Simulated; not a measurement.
Reactions of `[OH][Zn][N]([SiH3])[SiH3]`.

Computed with an electronic-structure code on PBE0-D4/def2-TZVP structures; ΔE is electronic, products minus reactants. CBS: MP2 limit from def2 TZ/QZ plus the TZ coupled-cluster correction, frozen cores. This one scheme is used for every species, atoms too. For atomizations the MP2-based limit and the directly extrapolated one differ by several kJ/mol either way, and by 10 to 25 for some Ge, Se and Sn compounds, so smaller differences from it don't rank the levels. Open shells (•) are unrestricted, without spin–orbit coupling. Spin–orbit coupling would lower the free atoms: a little for O, Si. For Se outer-core shells are correlated without core-valence functions, so the limit isn't a true one: a few kJ/mol of doubt a bond, and 10 to 20 or more in all where bonds break to atoms. Scalar relativity is left out up to krypton. One conformer a species, not always the lowest.

Question: Order these by ΔE at CCSD(T)/CBS, lowest first. (Estimate.)
A. `[OH][Zn][N]([SiH3])[SiH3]` + HCl → `[SiH3][N]([SiH3])[Zn][Cl]` + H₂O
B. `[OH][Zn][N]([SiH3])[SiH3]` + H₂Se → `[OH][Zn][SeH]` + `[SiH3]N[SiH3]`
C. `[OH][Zn][N]([SiH3])[SiH3]` + `CCl` → `[OH][Zn][CH2]Cl` + `[SiH3]N[SiH3]`
D. `[OH][Zn][N]([SiH3])[SiH3]` + NH₃ → `[NH2][Zn][OH]` + `[SiH3]N[SiH3]`
E. `[OH][Zn][N]([SiH3])[SiH3]` → 7 H• + N• + O• + 2 Si• + Zn (atom)
F. `[OH][Zn][N]([SiH3])[SiH3]` + `CC(C)BCl` → `C[CH](C)[Zn][OH]` + `[SiH3]N([SiH3])BCl`
G. `[OH][Zn][N]([SiH3])[SiH3]` + dimethylamine → `C[N](C)[Zn][OH]` + `[SiH3]N[SiH3]`

Answer: A (-98.0 kJ/mol), B (-75.0 kJ/mol), F (-50.8 kJ/mol), D (+27.8 kJ/mol), G (+38.4 kJ/mol), C (+56.7 kJ/mol), E (+3658.4 kJ/mol).

Largest T1 diagnostic: 0.017, for Zn (atom).

Wall-clock times of runs on species here (2 to 13 atoms): PBE0-D4/def2-TZVP relaxation (16 runs), 0.65 s to 4.5 min each; PBE0-D4/def2-TZVP vibrational analysis (16 runs), 0.8 s to 5.4 min each. They ran on 2 to 4 threads of various AMD EPYC, Arm Neoverse and Intel Xeon processors (where recorded). Some hosts were shared, so the times are rough. The program was a development build.
